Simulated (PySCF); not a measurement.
Structure from NMR data

The spectra below were simulated for a compound C$_{4}$H$_{10}$FNSi$_{2}$.

1H NMR (400 MHz, computed): δ 5.33 (m, 1H), 4.58 (m, 1H), 4.57 (m, 1H), 2.79 (s, 3H), 2.02 (s, 3H), -0.11 (br s, 1H).

13C{1H} NMR (computed): δ 183.3 (C), 153.7 (C), 31.9 (CH3), 15.4 (CH3).

Computational details: structure optimised with GFN2-xTB, NMR shieldings at PBE0/pcSseg-1/GIAO, in PySCF 2.14.0 with density-fitted response routines (one averaged value for each set of equivalent atoms, no solvent model, no relativistic terms, one computed conformer).

Referencing at the same level of theory: 1H, 13C vs TMS.

Problem. Choose the structure that fits.
A. F[Si@H]1[SiH2]CN1C1CC1
B. C=C/C=C/N([SiH3])[SiH2]F
C. CN[Si@@H]1[SiH2]C(F)=C1C
D. F[SiH2]N1C[SiH2]C12CC2
E. C=N[SiH2]C/C=C(/F)[SiH3]

Solution. C. 

- Rings plus π bonds: 2 (1 ring in the answer).
- 4 carbon signals for 4 carbons: no two carbons are equivalent.
- Carbon types of the structure: 2 × C, 2 × CH3, leaving 4 H on heteroatoms.
- δC 183.3, 153.7: fully substituted alkene carbon.
- δC 31.9: methyl carbon bonded to N; pulled downfield by the heteroatom.
- δC 15.4: allylic methyl carbon; a saturated carbon with 1 carbon neighbour and no heteroatom attached.
- δH 2.79: hydrogen on a methyl carbon bonded to N; its carbon carries N, which withdraws density.
- δH 2.02: hydrogen on an allylic methyl carbon; allylic position.

The others: F[SiH2]N1C[SiH2]C12CC2 would give 3 carbon signals, not 4; C=N[SiH2]C/C=C(/F)[SiH3] would give 6 signals for carbon-bound and other non-exchanging H, not 5; F[Si@H]1[SiH2]CN1C1CC1 would give 10 signals for carbon-bound and other non-exchanging H, not 5; C=C/C=C/N([SiH3])[SiH2]F would give 7 signals for carbon-bound and other non-exchanging H, not 5.

OH/NH shifts are gas-phase values; hydrogen bonding in solution moves them, usually downfield. Splittings by 19F in the carbon and heteronuclear signals aren't shown, as no couplings were computed. Shifts are as computed. Against solution values, carbons near 30 ppm lie about +3 ppm off and those near 130 ppm about +5 ppm. Of 1309 compounds with measured shifts, 239 miss one by over three times the rms of a fit or turn the order of signals round; such compounds aren't used in these exercises. Multiplicities follow the n + 1 count of equivalent neighbours, as no J values were calculated; m marks all less simple cases, F and P coupling included.

Timing: 5 timed runs behind this (PBE0/pcSseg-1 NMR shielding; inputs of 18 atoms) took 36 to 74 s of wall time each (median 36 s), on one thread of various Arm Neoverse and Intel Xeon processors. The hosts were shared with other jobs, which can slow a run.
